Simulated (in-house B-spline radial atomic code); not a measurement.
Successive ionisation energies of radium; each step leads to the configuration of the next row (after the last: [Ar] 3d10 4s2 4p5). Dirac energy differences include first-order Breit, QED and recoil terms. NIST's values go from ground level to ground level; the uncertainty of those that are theory runs from under 0.1 % in few-electron ions to several per cent in heavy many-electron ones. Computed with a radial B-spline atomic code at the basis-set limit: Dirac-Hartree-Fock, average of the configuration, finite nuclei.

| ion | configuration | ionisation energy (eV) | tabulated value (eV) | tabulated kind | computed minus tabulated (eV) | highest orbital | largest mean radius (bohr) |
| --- | --- | --- | --- | --- | --- | --- | --- |
| Ra47+ | [Kr] 4d5 | 2564.2 | 2544 | tabulated theory | 20 | 4d5/2 | 0.33849 |
| Ra48+ | [Kr] 4d4 | 2633.9 | 2662 | tabulated theory | -28 | 4d5/2 | 0.33696 |
| Ra49+ | [Kr] 4d3 | ? | ? | tabulated theory | ? | ? | ? |
| Ra50+ | [Kr] 4d2 | ? | ? | tabulated theory | ? | ? | ? |
| Ra51+ | [Kr] 4d1 | 2846.8 | 2876 | tabulated theory | -29 | 4d5/2 | 0.33241 |
| Ra52+ | [Ar] 3d10 4s2 4p6 | 3235.2 | 3155 | tabulated theory | 80 | 4p3/2 | 0.33092 |

(1) Fill in the row of Ra49+.

(2) Fill in the row of Ra50+.

Where a p, d or f electron is removed, the computed value is a mean over both j, so it misses the tabulated one by a part of the spin-orbit splitting; averaging over terms and missing correlation add to the gap, relatively most at low charge.

## Answers

(1) ionisation energy (eV): 2704.3; tabulated value (eV): 2731; computed minus tabulated (eV): -27; highest orbital: 4d5/2; largest mean radius (bohr): 0.33543.

(2) ionisation energy (eV): 2775.2; tabulated value (eV): 2806; computed minus tabulated (eV): -31; highest orbital: 4d5/2; largest mean radius (bohr): 0.33392.

Run times: 7 timed runs behind this took 0.56 to 0.88 s of wall time each (median 0.7 s), on one thread (processor not recorded).
